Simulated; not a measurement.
`C[SiH2][SiH](C)F` + `OCO` → `C[SiH2]OCO` + `C[SiH2]F`  (cleavage of the Si–Si bond)

Calculated with an electronic-structure code (gas phase, PBE0-D4/def2-TZVP geometries, no zero-point term in ΔE). CBS: MP2 limit from def2 TZ/QZ plus the TZ coupled-cluster correction, frozen cores. This one scheme is used for every species. DFT in def2-TZVPP. B3LYP here is the variant with VWN-RPA as its local correlation; programs differ in this. One conformer a species, not always the lowest.

`C[SiH2][SiH](C)F`:

Z-matrix (Å, degrees):
```
C
Si 1 1.876
H 1 1.092 2 110.9
H 1 1.092 2 110.5 3 120.1
H 1 1.092 2 110.7 3 -120.2
Si 2 2.346 1 112.0 3 -179.5
H 2 1.493 1 110.4 3 60.5
H 2 1.492 1 110.4 3 -57.7
F 6 1.614 2 108.2 1 55.5
C 6 1.861 2 113.4 1 176.0
H 6 1.492 2 110.5 1 -60.4
H 10 1.093 6 110.8 2 -178.1
H 10 1.092 6 111.3 2 -57.3
H 10 1.094 6 110.0 2 62.4
```

`OCO`:

Cartesian coordinates in Å:
```
O -0.755 0.268 0.919
C -0.163 -0.317 -0.203
O 1.042 0.290 -0.561
H -0.152 0.161 1.661
H -0.913 -0.240 -0.997
H 0.084 -1.370 -0.034
H 0.857 1.208 -0.783
```

`C[SiH2]OCO`:

```xyz
13

C     0.535    0.274    2.212
Si    0.719   -0.109    0.405
O    -0.783    0.068   -0.278
C    -0.970    0.251   -1.650
O    -0.448   -0.793   -2.411
H     1.491    0.148    2.727
H    -0.191   -0.399    2.677
H     0.196    1.301    2.363
H     1.228   -1.495    0.224
H     1.663    0.832   -0.264
H    -2.049    0.365   -1.805
H    -0.452    1.152   -1.997
H    -0.939   -1.594   -2.204
```

`C[SiH2]F`:

Z-matrix (Å, degrees):
```
C
Si 1 1.853
H 1 1.094 2 110.1
H 1 1.092 2 111.0 3 -119.6
H 1 1.092 2 111.1 3 119.7
F 2 1.604 1 109.4 3 179.8
H 2 1.485 1 111.5 3 61.3
H 2 1.485 1 111.5 3 -61.7
```

Task: Is it downhill or uphill in electronic energy at CCSD(T)/CBS, and by how much? (Estimate.)

Result: The calculation gave: Downhill: ΔE = -24.1 kcal/mol.

Task: What do these levels give: PBE-D4, ωB97M-V, r2SCAN, B3LYP, CCSD(T)/def2-TZVPP, HF/CBS(def2)? (Estimate.)

Result: The calculation gave: PBE-D4 -17.9, ωB97M-V -24.9, r2SCAN -23.0, B3LYP -24.0, CCSD(T)/def2-TZVPP -24.3, HF/CBS(def2) -29.9 kcal/mol.

Largest T1 diagnostic among the species: 0.011.

From PBE to PBE0 (25 % exact exchange), in def2-TZVPP and without D4, ΔE moves by −1.8 kcal/mol. In def2-TZVPP, CCSD(T) changes the Hartree–Fock value by +5.1 kcal/mol (the triples alone add +0.7 kcal/mol) and MP2 changes it by +3.3 kcal/mol.

Wall times of runs on species here (7 to 14 atoms): PBE-D4/def2-TZVPP single point (4 runs), 1.1 to 2.4 s each on 2 to 4 threads; PBE0-D4/def2-TZVPP single point (4 runs), 1 to 2.6 s each on 2 to 4 threads; B97M-V/def2-TZVPP single point (2 runs), 4.7 to 5 s each on 2 to 4 threads; PBE0-D4/def2-TZVP relaxation (4 runs), 6 to 27 s each on 2 to 4 threads; PBE0-D4/def2-TZVP vibrational analysis (2 runs), 59 s to 1.8 min each on 2 to 4 threads; CCSD(T)/def2-TZVPP single point (4 runs), 1.9 s to 4.3 min each on 2 to 4 threads, plus one NVIDIA H100 GPU for one of the runs. They ran on various AMD EPYC and Arm Neoverse processors. The hosts and some GPUs were shared with other jobs. The program was a development build.
